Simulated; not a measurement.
One start relaxed at several levels (unnamed code in def2-TZVP with def2 ECPs; no orbitals frozen; PBE unrestricted, r2SCAN unrestricted, B3LYP (VWN5) unrestricted, PBE0 unrestricted, CCSD(T) unrestricted): WH4, multiplicity 1.

```xyz
5

W      0.0507     0.0258    -0.0030
H      1.9289     0.0361     0.0199
H     -0.0477     1.9229    -0.0043
H     -1.9346    -0.0243     0.0444
H      0.0028    -1.9604    -0.0569
```
Charge 0, spin multiplicity 1.

CCSD(T) started from a stationary point reached with PBE0/def2-TZVP with def2 ECPs. Bonds are judged by distance (1.2 times the sum of covalent radii, 1.32 for bridging hydrogen, 1.5 where pieces are held stiffly; atoms across a flat four-ring of two O, N, S or halogen bridges, and doubly bridged s-block atoms, are not joined).

The multiplicity alone is fixed; the levels may sit in different spatial states.

```tsv
level	first stationary point	lowering from it (kcal/mol)	final structure	point group	W–H bonds (Å)	lowest mode (cm⁻¹)	rough cost (core-s, shared machine)
PBE	minimum	0.0	same bonds, four-coordinate with largest angles of 120° and 118°	Cs	1.673 to 1.724	290	90
r2SCAN	minimum	0.0	same bonds, four-coordinate with largest angles of 121° and 117°	Cs	1.665 to 1.719	360	100
B3LYP (VWN5)	minimum	0.0	same bonds, tetrahedral	D2d	1.709	330	100
PBE0	minimum	0.0	same bonds, tetrahedral	D2d	1.701	379	100
CCSD(T)	minimum	0.0	same bonds, tetrahedral	D2d	?	?	2000 (from a pre-relaxed start)
```

### Question
Estimate the withheld CCSD(T) entries.

### Answer

- CCSD(T), W–H bonds (Å): 1.712
- CCSD(T), lowest mode (cm⁻¹): 265

Spin–orbit coupling is left out, which matters for heavy atoms.
PBE: At this level the state lies 17.4 kcal/mol above the end found at multiplicity 3.
PBE: With <S²> = 0.99, this M_S = 0 solution mixes singlet and triplet and is not a pure singlet.
r2SCAN: At this level the state lies 19.5 kcal/mol above the end found at multiplicity 3.
r2SCAN, B3LYP (VWN5), PBE0: With <S²> = 1.00, this M_S = 0 solution mixes singlet and triplet and is not a pure singlet.
B3LYP (VWN5): At this level the state lies 9.38 kcal/mol above the end found at multiplicity 3.
PBE0: At this level the state lies 10.7 kcal/mol above the end found at multiplicity 3.
CCSD(T): At this level the state lies 7.90 kcal/mol above the end found at multiplicity 3.
CCSD(T): With <S²> = 1.00 for the reference, this M_S = 0 solution mixes singlet and triplet and is not a pure singlet.
CCSD(T): Frozen orbitals beyond the core potentials: 0.
